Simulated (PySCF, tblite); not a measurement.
C7H13ClOSi.
Cartesian coordinates in Å at the GFN2-xTB level; atoms count from 1:
```
atom  x, y, z in Å
C1     3.391    0.800    0.349
C2     2.033    0.544    0.983
O3     1.159    0.069   -0.018
C4    -0.178   -0.095    0.389
C5    -0.460   -1.353    1.174
C6    -1.489   -2.021    0.678
C7    -2.080   -1.319   -0.498
Cl8   -3.637   -0.563    0.016
C9    -1.057   -0.251   -0.864
Si10  -1.779    1.393   -1.502
H11    4.081    1.192    1.091
H12    3.290    1.517   -0.461
H13    3.789   -0.125   -0.058
H14    2.128   -0.192    1.795
H15    1.630    1.475    1.415
H16   -0.480    0.778    0.998
H17    0.126   -1.635    2.031
H18   -1.917   -2.928    1.067
H19   -2.352   -1.975   -1.326
H20   -0.398   -0.676   -1.625
H21   -0.667    2.155   -2.073
H22   -2.765    1.087   -2.536
H23   -2.370    2.150   -0.400
```

The calculation used PBE0/pcSseg-1 in PySCF (dipole) on a GFN2-xTB geometry, gas phase.

Take the most abundant isotopes and a rigid rotor. The values belong to one conformer with, in the numbering `[CH3:1][CH2:2][O:3][C@@H:4]1[CH:5]=[CH:6][C@@H:7]([Cl:8])[C@H:9]1[SiH3:10]`, C1–C2–O3–C4 -174°, C2–O3–C4–C5 -79°, O3–C4–C5–C6 -129°, C5–C6–C7–Cl8 -106°, C6–C7–C9–Si10 -145°, O3–C4–C9–C7 141°.

(1) What are A, B and C (GHz)?

(2) Classify the top.

(3) Is it planar, by Δ = Ic − Ia − Ib?

(4) Give the other two planar moments, Paa and Pbb, and the rms extents of the mass along the axes.

(5) List the rotational levels J(Ka,Kc) to J = 2 (MHz).

(6) Predict some low-J microwave lines.

(7) Estimate the classical rotational partition function at 25 K, 50 K and 100 K.

## Answers

(1) Ia = 299.02, Ib = 877.34, Ic = 1093.31 u·Å²; 505379 MHz·u·Å²/I gives 1690, 576.0 and 462.2 MHz, that is A = 1.6901, B = 0.5760, C = 0.4622 GHz.

(2) An asymmetric top: κ = (2 × 576.0 − 1690 − 462.2)/(1690 − 462.2) = -0.81.

(3) Not planar: Δ = Ic − Ia − Ib = -83.05 u·Å². For a rigid frame Δ = −2 Σ m c², so Σ m c² = 41.53 u·Å² lies off the ab plane: 15.08 from hydrogen and 26.44 from heavier atoms. The atom farthest from that plane is 1.72 Å away.

(4) Paa = Σ m a² = (Ib + Ic − Ia)/2 = 835.81 and Pbb = Σ m b² = (Ia + Ic − Ib)/2 = 257.50 u·Å². With the mass M = 176.04 u, the rms extents √(P/M) along a, b and c are 2.18, 1.21, 0.49 Å.

(5) Above 0(0,0):
J = 1: 1(0,1) 1038, 1(1,1) 2152, 1(1,0) 2266
J = 2: 2(0,2) 3107, 2(1,2) 4115, 2(1,1) 4456, 2(2,1) 7799, 2(2,0) 7807
Those of J = 1 are B + C, A + C and A + B.

(6) The dipole components are |μa| = 1.93 D, |μb| = 1.29 D, |μc| = 0.08 D. Intensities carry the squares of the components, which stand as 1.00 : 0.45 : 0.00 (a : b : c). Some lines, for components of 0.1 D or more:

| type | branch | J(Ka,Kc) | MHz | lower level (cm⁻¹) |
| --- | --- | --- | --- | --- |
| a | Q | 2(1,1) ← 2(1,2) | 341 | 0.137 |
| a | Q | 3(1,2) ← 3(1,3) | 682 | 0.235 |
| b | R | 2(0,2) ← 1(1,1) | 954 | 0.072 |
| a | R | 1(0,1) ← 0(0,0) | 1038 | 0.000 |
| b | Q | 2(1,1) ← 2(0,2) | 1350 | 0.104 |
| b | Q | 3(1,2) ← 3(0,3) | 1548 | 0.206 |
| b | R | 3(0,3) ← 2(1,2) | 2073 | 0.137 |
| b | R | 1(1,1) ← 0(0,0) | 2152 | 0.000 |
| a | R | 2(1,1) ← 1(1,0) | 2190 | 0.076 |
| a | R | 3(1,3) ← 2(1,2) | 2939 | 0.137 |
| b | R | 2(1,2) ← 1(0,1) | 3077 | 0.035 |
| a | R | 3(2,1) ← 2(2,0) | 3148 | 0.260 |
| b | Q | 3(2,1) ← 3(1,2) | 3218 | 0.258 |
| a | R | 3(1,2) ← 2(1,1) | 3280 | 0.149 |
| b | Q | 3(2,2) ← 3(1,3) | 3859 | 0.235 |
| b | R | 2(2,1) ← 1(1,0) | 5533 | 0.076 |
| b | R | 2(2,0) ← 1(1,1) | 5655 | 0.072 |
| b | R | 3(2,2) ← 2(1,1) | 6457 | 0.149 |
| b | R | 3(2,1) ← 2(1,2) | 6840 | 0.137 |
| b | R | 3(3,1) ← 2(2,0) | 8966 | 0.260 |
| b | R | 3(3,0) ← 2(2,1) | 8975 | 0.260 |

(7) Point group C1, symmetry number σ = 1; q = (√π/σ)·√((kT/h)³/(ABC)), k/h = 20836.6 MHz/K: 31400 at 25 K, 88800 at 50 K, 251000 at 100 K.

Its GFN2-xTB frequencies are all real (lowest 31 cm⁻¹). No vibrational averaging or centrifugal distortion is included, and the geometry carries the error of its method. A rigid rotor knows nothing of internal rotation, which can split or shift real lines. Quadrupole hyperfine structure (35Cl) is left out.

Wall-clock times with 23 atoms in the input: PBE0/pcSseg-1 NMR shielding in PySCF, 1.8 min, on one thread of Arm Neoverse V2. The hosts were shared, so the times are rough.
